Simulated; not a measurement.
Consider the ligand exchange at the Al–C bond: `C=[C](Cl)[AlH][CH3]` + `[SiH3][TeH]` → `[CH3][AlH][Te][SiH3]` + `C=CCl`.

Computed with an electronic-structure code on PBE0-D4/def2-TZVP structures; ΔE is electronic, products minus reactants. CBS: MP2 limit from def2 TZ/QZ plus the TZ coupled-cluster correction, frozen cores. This one scheme is used for every species. Functionals use def2-TZVPP. B3LYP here is the variant with VWN-RPA as its local correlation; programs differ in this. Elements past krypton have def2 core potentials. For Te outer-core shells are correlated without core-valence functions, which leaves a few kJ/mol of doubt a bond. One conformer a species, not always the lowest.

```json
{"level": "PBE-D4", "ΔE (kJ/mol)": "-116.7", "difference from CCSD(T)/CBS": "1.2"}
{"level": "ωB97M-V", "ΔE (kJ/mol)": "-112.3", "difference from CCSD(T)/CBS": "5.6"}
{"level": "PBE", "ΔE (kJ/mol)": "-115.1", "difference from CCSD(T)/CBS": "2.8"}
{"level": "r2SCAN", "ΔE (kJ/mol)": "-116.8", "difference from CCSD(T)/CBS": "1.1"}
{"level": "PBE0", "ΔE (kJ/mol)": "-119.4", "difference from CCSD(T)/CBS": "-1.5"}
{"level": "B3LYP", "ΔE (kJ/mol)": "-108.7", "difference from CCSD(T)/CBS": "9.2"}
{"level": "CCSD/def2-TZVPP", "ΔE (kJ/mol)": "-114.3", "difference from CCSD(T)/CBS": "3.6"}
{"level": "CCSD(T)/def2-TZVPP", "ΔE (kJ/mol)": "-114.8", "difference from CCSD(T)/CBS": "3.1"}
{"level": "HF/CBS(def2)", "ΔE (kJ/mol)": "-114.5", "difference from CCSD(T)/CBS": "3.4"}
{"level": "MP2/CBS(def2)", "ΔE (kJ/mol)": "-125.9", "difference from CCSD(T)/CBS": "-8.0"}
{"level": "CCSD(T)/CBS", "ΔE (kJ/mol)": "-117.9", "difference from CCSD(T)/CBS": "0"}
```

Largest T1 diagnostic among the species: 0.011.

From PBE to PBE0 (25 % exact exchange), in def2-TZVPP and without D4, ΔE moves by −4.3 kJ/mol.

CCSD(T)/CBS has its own doubt, a few kJ/mol and more with outer-core shells, so smaller differences from it don't rank the levels.

Wall times of runs on species here (6 to 11 atoms): PBE-D4/def2-TZVPP single point (4 runs), 0.55 to 3.3 s each; PBE0-D4/def2-TZVPP single point (4 runs), 0.6 to 5.5 s each; B97M-V/def2-TZVPP single point (2 runs), 1.4 to 7.5 s each; PBE0-D4/def2-TZVP relaxation (4 runs), 4.2 to 31 s each; PBE0-D4/def2-TZVP vibrational analysis (2 runs), 15 to 53 s each; CCSD(T)/def2-TZVPP single point (4 runs), 4.2 s to 4.3 min each. They ran on 2 to 4 threads of Arm Neoverse V1 or Intel Xeon Platinum 8488C (where recorded). Some hosts were shared, and the program was a development build.
